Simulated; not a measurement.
Input (RI-MP2/def2-QZVPPD):
A basis named .json is the Basis Set Exchange file of that set.

Input:
```yaml
crystal:
  periodic: [false, false, false]
  atoms:
    - {symbol: Pb, position_ang: [-0.00000000, -0.00000000, -1.05929191]}
    - {symbol: I, position_ang: [0.00000000, 0.00000000, 1.63890446]}
basis:
  gaussian:
    orbitals: def2-QZVPPD.json
    fitting: {mean_field: def2-universal-jkfit, correlation: def2-QZVPPD-RIFIT.json}
total_charge: 1
magnetization: {spin_polarized: true, initial_magnetization: 2}
correlation: {method: mp2, electrons: outside_noble_gas}
```

Output:

```
Functional definition: HF
integrals: 0.15 GiB planned
469 factors; integrals over basis functions are off by at most 9.5e-1 eV
573 factors; integrals over basis functions are off by at most 9.0e-1 eV
mean field: 0.55 GiB planned
mean field evaluation 1: about -13283.7790 eV, gradient 1.5e1 eV
mean field evaluation 2: about -13284.9913 eV, gradient 1.1e1 eV
mean field evaluation 4: about -13285.4446 eV, gradient 9.7e-1 eV
mean field evaluation 8: about -13285.4589 eV, gradient 1.2e-6 eV
mean field evaluation 16: about -13285.8488 eV, gradient 1.6e-1 eV
mean field evaluation 32: about -13285.4246 eV, gradient 1.5e0 eV
mean field evaluation 64: about -13285.4246 eV, gradient 1.5e0 eV
mean field evaluation 96: about -13285.4589 eV, gradient 7.4e-4 eV
mean field -13285.84905057 eV, -488.2459471365 hartree, gradient 8.4e-6 eV, S^2 2.021083; 16 other end points of the search recorded, 0 dependent functions left out
18 core orbitals not correlated
reference -13285.84905057 eV, -488.2459471365 hartree; 6, 4 occupied and 155, 157 virtual orbitals, 573 factors
second order -4.70687730 eV of doubles, -0.00000000 eV of singles
Total energy: -13290.55592787 eV, -488.4189216868 hartree
```

This state (charge 1, triplet) is run at the relaxed geometry of the species with charge 1 and multiplicity 1, and is a spin state other than that species' own.
